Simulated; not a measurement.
Consider the redistribution: `[NH2][Al]([OH])[SiH3]` + `C[O][GeH]([Cl])[O]C` → `C[O][GeH]([Cl])[O][SiH3]` + `[CH3][Al]([NH2])[OH]`.

Isolated molecules relaxed with PBE0-D4/def2-TZVP; ΔE leaves out vibrations. CBS: MP2 limit from def2 TZ/QZ plus the TZ coupled-cluster correction, frozen cores. Functionals use def2-TZVPP. For Ge outer-core shells are correlated without core-valence functions, which leaves a few kJ/mol of doubt a bond. Scalar relativity is left out up to krypton. One conformer a species, not always the lowest.

```
                   species  B2PLYP energy (Eh)
   `[NH2][Al]([OH])[SiH3]`          -665.34944
     `C[O][GeH]([Cl])[O]C`         -2767.58969
`C[O][GeH]([Cl])[O][SiH3]`         -3018.93884
    `[CH3][Al]([NH2])[OH]`          -414.07306
```

**Question.** Work out ΔE.

**Answer.** ΔE = (-3018.93884) + (-414.07306) − (-665.34944) − (-2767.58969) = -0.07277 Eh = -1.98 eV. CCSD(T)/CBS gives -2.00 eV.

Largest T1 diagnostic among the species: 0.013.

From PBE to PBE0 (25 % exact exchange), in def2-TZVPP and without D4, ΔE moves by −0.11 eV. The D4 term adds −0.04 eV with B3LYP and −0.03 eV with PBE0; it sums over pairs of atoms, weighted by their polarisabilities, and B3LYP, whose exchange is more repulsive, gets the larger term.

B3LYP here is the variant with VWN-RPA as its local correlation; programs differ in this.

Wall-clock times of runs on species here (10 to 13 atoms): PBE0-D4/def2-TZVPP single point (4 runs), 2.8 to 6.5 s each on 2 threads, plus one NVIDIA H100 GPU for 2 of the runs; PBE0-D4/def2-TZVP vibrational analysis (2 runs), 2.2 to 2.8 min each on 2 threads. They ran on AMD EPYC 7R13 or Arm Neoverse V1 (where recorded). Some hosts and some GPUs were shared, so the times are rough. The program was a development build.
